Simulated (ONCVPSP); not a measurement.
**Logarithmic derivatives: krypton (Kr), ONCV**

| Property | Result |
| --- | --- |
| Element | Kr |
| Generator | ONCVPSP 4.0.1 |
| Type | optimised norm-conserving Vanderbilt (ONCV) |
| Functional | PBE |
| Relativity | scalar-relativistic |
| Frozen core | [Ar] 3d10 |
| Valence charge | 8 |
| Reference configuration | 4s2 4p5 (charge +1) |
| Partial waves | 4s: rc 1.20 bohr, ncon 4, nbas 7, qcut 5 1/bohr, 2 projectors, debl 1.8 Ha; 4p: rc 1.45 bohr, ncon 4, nbas 7, qcut 5.4 1/bohr, 2 projectors, debl 2.9 Ha; d scattering state at 0.04 Ha: rc 1.20 bohr, ncon 3, nbas 7, qcut 8.6 1/bohr, 3 projectors, debl 2.9 Ha |
| Local potential | polynomial inside 0.80 bohr (lpopt 5, dvloc0 2 Ha) |
| Core correction | Teter function, fcfact 1.5, rcfact 1.45 |

The phase is arctan(r·R′/R) of the radial function R(r), unwrapped; energies in Ha, scanned from -3 to 5 Ha. A pole is an energy at which the radial function vanishes at the test radius. The pseudo phase is shifted by a multiple of π to meet the all-electron one at the reference energy, and phase errors are pseudo minus all-electron; the curves can meet again beyond the range given. Levels narrower than the energy grid can be missing from the lists of poles. Where the grid stepped over a known ghost or core level, its pole and its step of π were put in at the level’s energy.

| channel | radius (bohr) | reference energy (Ha) | poles, all-electron | poles, pseudo | unbroken range about the reference energy with phases within 0.05 rad | phase error 1 Ha above the reference energy (rad) |
| --- | --- | --- | --- | --- | --- | --- |
| s | 1.22 | -1.25 | none | -1.50 | above -1.5 | +0.000 |
| p | 1.47 | -0.72 | 3.05 | 3.04 | the whole range | -0.000 |
| d | 1.22 | 0.04 | none | none | the whole range | -0.002 |

Note: ghosts flagged at negative energy: s at -40.7 eV, d at -93.3 eV; GHOST(+) flagged for p at 162.6 eV. A true bound ghost makes a file unfit for plane-wave use.

Phases in the s channel:

```csv
E (Ha),all-electron,pseudo
-2.98,0.613,3.743
-2.54,0.390,3.522
-2.10,0.099,3.233
-1.66,-0.233,2.903
-1.22,-0.543,-0.543
-0.78,-0.787,-0.787
-0.34,-0.966,-0.966
0.10,-1.095,-1.095
0.54,-1.191,-1.191
0.98,-1.264,-1.264
1.42,-1.321,-1.320
1.86,-1.367,-1.366
2.30,-1.405,-1.404
2.74,-1.437,-1.435
3.18,-1.464,-1.462
3.62,-1.488,-1.486
4.06,-1.510,-1.507
4.50,-1.530,-1.526
4.94,-1.548,-1.544
```

Timing: the ONCVPSP run behind this took 3.2 s of wall time on one thread (processor not recorded).
